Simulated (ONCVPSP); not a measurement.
# Configuration tests for Ac (ONCV)

- Element: actinium (Ac)
- Generator: ONCVPSP 4.0.1
- Type: optimised norm-conserving Vanderbilt (ONCV)
- Functional: LDA (Perdew-Wang 92)
- Relativity: fully relativistic
- Frozen core: [Xe] 4f14 5d10
- Valence charge: 11
- Reference configuration: 6s2 6p6 6d1 7s1.75 7p0.25
- Partial waves: 6s+7s: rc 3.00 bohr, ncon 3, nbas 6, qcut 5.1 1/bohr, 2 projectors; 6p+7p: rc 3.35 bohr, ncon 3, nbas 6, qcut 5 1/bohr, 3 projectors, debl 0.8 Ha; 6d: rc 3.70 bohr, ncon 4, nbas 9, qcut 3.6 1/bohr, 3 projectors, debl 2.5 Ha; f scattering state at 0.46 Ha: rc 3.80 bohr, ncon 4, nbas 7, qcut 2.6 1/bohr, 2 projectors, debl 3.9 Ha
- Local potential: polynomial inside 2.05 bohr (lpopt 5, dvloc0 0 Ha)
- Core correction: polynomial model core, fcfact 0.65

Open shells are filled in proportion to 2j + 1.

In the f channel the program set the typed energies aside and used -0.006, 3.894 Ha (j = l + 1/2; the other j can differ).

Energies are relative to the spin-unpolarised reference configuration 6s2 6p6 6d1 7s1.75 7p0.25; without spin polarisation the order of configurations can differ from experiment.

| valence configuration | charge | ΔE all-electron (eV) | error AE − PS (meV) |
| --- | --- | --- | --- |
| 6s2 6p6 6d1 7s1 7p0 | +1 | 5.750 | -0.7 |
| 6s2 6p6 6d1 7s0 7p0 | +2 | 17.258 | -5.9 |
| 6s2 6p6 6d1 7s0 7p1 | +1 | 9.334 | -3.6 |

Q: What are ΔE and the potential's error for 6s2 6p6 6d1 7s2 7p0?

A: ΔE = -0.699 eV all-electron; the error (AE − PS) is 0.0 meV.

Levels in the configuration 6s2 6p6 6d1 7s2 7p0:

```
   level  all-electron (eV)  pseudo (eV)
6s j=1/2            -40.581      -40.577
6p j=3/2            -18.485      -18.485
6p j=1/2            -25.279      -25.278
6d j=5/2             -2.223       -2.224
6d j=3/2             -2.606       -2.606
7s j=1/2             -4.084       -4.084
```

Note: no bound ghost flagged; GHOST(+) flagged for s at 48.5 eV, p3/2 at 130.1 eV.

The ONCVPSP run behind this took 18 s of wall time on one thread (processor not recorded).
